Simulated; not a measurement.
Consider the ligand exchange at the Si–N bond: `C[SiH2]NCF` + `S[SiH2]Cl` → `C[SiH2]S[SiH2]Cl` + `NCF`.

Program: an electronic-structure code. Geometries: PBE0-D4/def2-TZVP. ΔE: electronic, gas phase. CCSD(T)/CBS adds triple-zeta CCSD(T) − MP2 to the extrapolated MP2 energy (def2 sets, frozen cores). DFT in def2-TZVPP. B3LYP here is the variant with VWN-RPA as its local correlation; programs differ in this. One conformer a species, not always the lowest.

```json
{"level": "B3LYP-D4", "ΔE (kJ/mol)": "-18.8"}
{"level": "HF/CBS(def2)", "ΔE (kJ/mol)": "-9.6"}
```

(1) What does CCSD(T)/CBS give? (An estimate is asked.)

Largest T1 diagnostic among the species: 0.011.

## Answers

(1) The program gave: -21.7 kJ/mol. The listed levels differ from it by 2.9, 12.1 kJ/mol.

The D4 term adds −4.6 kJ/mol with B3LYP and −2.6 kJ/mol with PBE0; it sums over pairs of atoms, weighted by their polarisabilities, and B3LYP, whose exchange is more repulsive, gets the larger term. In def2-TZVPP, CCSD(T) changes the Hartree–Fock value by −7.3 kJ/mol (the triples alone add −2.4 kJ/mol) and MP2 changes it by −11.8 kJ/mol.

CCSD(T)/CBS has its own doubt, a few kJ/mol and more with outer-core shells, so smaller differences from it don't rank the levels.

Wall-clock times of runs on species here (6 to 13 atoms): PBE0-D4/def2-TZVPP single point (4 runs), 1.1 to 3.6 s each on 2 to 4 threads; PBE0-D4/def2-TZVP vibrational analysis (2 runs), 32 to 44 s each on 2 threads. They ran on various Arm Neoverse and Intel Xeon processors (where recorded). Some hosts were shared, and the program was a development build.
